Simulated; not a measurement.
The uranium ion U22+, 70 electrons, occupied as [Xe] 4f14 5d2. Method: scalar-relativistic Kohn-Sham, exchange-only LDA, spin-polarised, spherical densities, point nucleus; open shells are filled with parallel spins first (spin-orbit coupling, left out, can overturn this in heavy ions); computed with a radial shooting solver on a logarithmic mesh with Libxc functionals.

Normalised radial functions P(r) = r R(r), r in bohr:

| r | 4f down | 5s up |
|---|---|---|
| 0.001585 | 0.0000 | 0.2060 |
| 0.002081 | 0.0000 | 0.2372 |
| 0.002709 | 0.0000 | 0.2665 |
| 0.003528 | 0.0000 | 0.2913 |
| 0.004593 | 0.0000 | 0.3059 |
| 0.006029 | 0.0001 | 0.3022 |
| 0.007851 | 0.0002 | 0.2703 |
| 0.01022 | 0.0004 | 0.1998 |
| 0.01342 | 0.0011 | 0.0790 |
| 0.01747 | 0.0028 | -0.0825 |
| 0.02275 | 0.0070 | -0.2648 |
| 0.02986 | 0.0173 | -0.4193 |
| 0.03889 | 0.0404 | -0.4545 |
| 0.05063 | 0.0898 | -0.2968 |
| 0.06593 | 0.1883 | 0.0622 |
| 0.08654 | 0.3734 | 0.4882 |
| 0.1127 | 0.6614 | 0.6464 |
| 0.1467 | 1.0493 | 0.2919 |
| 0.1926 | 1.4708 | -0.4636 |
| 0.2508 | 1.7431 | -0.9215 |
| 0.3266 | 1.7266 | -0.4992 |
| 0.4286 | 1.3798 | 0.6382 |
| 0.5582 | 0.8684 | 1.4668 |
| 0.7268 | 0.4050 | 1.3877 |
| 0.9464 | 0.1286 | 0.7385 |
| 1.242 | 0.0232 | 0.2070 |
| 1.617 | 0.0022 | 0.0293 |
| 2.106 | 0.0001 | 0.0017 |

4f down: eigenvalue -860.09 eV, 0 radial nodes, <r> = 0.348 bohr, 90 % of the charge inside 0.537 bohr. 5s up: eigenvalue -771.43 eV, 4 radial nodes at r = 0.0154, 0.0634, 0.164, 0.371 bohr, <r> = 0.639 bohr, 90 % of the charge inside 0.895 bohr.

The run behind this took 0.46 s of wall time on one thread (processor not recorded).
